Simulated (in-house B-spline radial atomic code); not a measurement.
Es4+: [Xe] 4f14 5d10 5f10 6s2 (6p1/2)2 (6p3/2)3 (with a hole in an inner shell)

Method: Dirac-Hartree-Fock, average of the jj configuration, Fermi nucleus of rms radius 5.85048 fm. Calculated with a B-spline radial code for spherical atoms.

Effective charges: Z_r = [3n² - l(l+1)]/(2<r>) from the radius, Z_e = n√(-2ε) from the energy, and Slater's rules. Values are occupation-weighted means over j. An effective charge above Z reflects the relativistic contraction of the inner shells.

```csv
shell,electrons,ε (eV),<r> (bohr),Z_r,Z_e,Slater
1s,2,-139510,0.0122,122.94,101.26,98.70
2s,2,-27050,0.0503,119.29,89.18,94.85
2p,6,-22428,0.04777,104.66,81.20,94.85
3s,2,-7110.1,0.1314,102.76,68.58,87.75
3p,6,-5812.1,0.1363,91.74,62.01,87.75
3d,10,-4571.2,0.1263,83.12,54.99,77.85
4s,2,-1967.7,0.2837,84.59,48.10,71.25
4p,6,-1532.5,0.3057,75.23,42.45,71.25
4d,10,-1066.1,0.3189,65.85,35.41,59.85
4f,14,-624.51,0.31,58.07,27.10,48.45
5s,2,-500.81,0.5826,64.37,30.34,41.35
5p,6,-357.66,0.6532,55.88,25.64,41.35
5d,10,-196.01,0.7614,45.31,18.98,27.85
6s,2,-111.19,1.272,42.46,17.15,13.10
6p,5,-74.445,1.518,34.91,14.03,13.10
5f,10,-55.538,1.061,29.69,10.10,17.85
```

The least bound orbital is 5f7/2 at -54.64 eV, while the most diffuse is 6p3/2 (<r> = 1.605 bohr against 1.072 bohr): energy order and size order differ.

For the 1s electron the small component carries 15.1 % of the norm, the zero-frequency Breit interaction raises the level by 663.1 eV, self-energy by 475.5 eV, and vacuum polarisation lowers it by 132.9 eV.

Time and hardware: the calculation behind this needed 1.6 s on one thread (processor not recorded).
